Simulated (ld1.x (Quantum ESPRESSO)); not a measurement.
The numbers below are computed, except where a source is named.
**Hardness and transferability of assorted potentials**

Generated with ld1.x 7.5 (TM, RRKJ, ultrasoft, PAW), atompaw 4.2 or ONCVPSP 4.0.1. The cutoff is in Ry: for ld1.x and atompaw files where the sum of valence levels is converged to 10 mRy in a Bessel basis, for ONCV files where the hardest occupied wave has 1 mHa per electron of residual kinetic energy. The error is the largest all-electron minus pseudo excitation energy over each file’s own four to seven test configurations (ionisations up to +4, promotions, holes and added fractions of an electron), all of which were solved. The labels leave out finer settings (local radius, basis sizes, second energies), which also bear on the numbers. Spin-polarised tests are not counted. The rows are a selection from randomly drawn settings: files with unsolved tests, undetermined cutoffs or missed reference levels are left out.

A true bound ghost makes a file unfit for plane-wave use even where its test errors are small: the radial tests pick states by their node count and pass the ghost by.

| element | potential | cutoff (Ry) | largest error (meV) | bound ghosts |
| --- | --- | --- | --- | --- |
| O | TM, LDA (PZ), non-relativistic, rc 0.55/1.05 (sp), local s, core correction no, reference 2s2 2p1 | 260 | +541 | none |
| Ne | RRKJ, LDA (PZ), fully relativistic, rc 0.65/1.20/1.10 (spd), local smoothed, core correction yes, reference 2s2 2p5 | 230 | +1559 | none |
| Al | ultrasoft, PBE, non-relativistic, rc 1.75/2.70/2.95 (spd), local smoothed, core correction yes, reference 3s2 3p1 | 10 | +15 | none |
| S | TM, PW91, scalar-relativistic, rc 1.00/1.25/1.30 (spd), local p, core correction yes, reference 3s2 3p4 | 90 | +217 | none |
| Mn | TM semilocal, PBE, scalar-relativistic, rc 2.20/3.55/1.54 (spd), local s, core correction yes, reference 3d5 4s2 4p0 | 100 | -261 | none |
| Pd | TM, PBE, scalar-relativistic, rc 1.85/1.15/1.95 (spd), local d, core correction yes, reference 4p6 4d10 5s0 5p0 | 120 | -108 | s |
| Re | TM, BLYP, fully relativistic, rc 2.35/3.55/2.20 (spd), local s, core correction yes, reference 5d5 6s1 6p1 | 35 | -560 | none |
| At | TM, PBEsol, scalar-relativistic, rc 1.85/2.20 (sp), local p, core correction yes, reference 6s1 6p6 | 30 | -79 | none |

Question: Fill in the row for At: TM, LDA (PZ), scalar-relativistic, rc 1.35/1.80/1.90 (spd), local p, core correction yes, reference 6s1.75 6p5.25.

Answer: cutoff 100 Ry, largest error -422 meV, bound ghosts: d, s.

Question: Fill in the row for Be: TM semilocal, PBE, non-relativistic, rc 2.25/4.20/3.80 (spd), local d, core correction yes, reference 2s1.5 2p0.

Answer: cutoff 8 Ry, largest error -151 meV, bound ghosts: none.

Cost: 10 timed runs behind this took 0.6 to 2.4 s of wall time each (median 1.5 s), on one thread (processor not recorded).
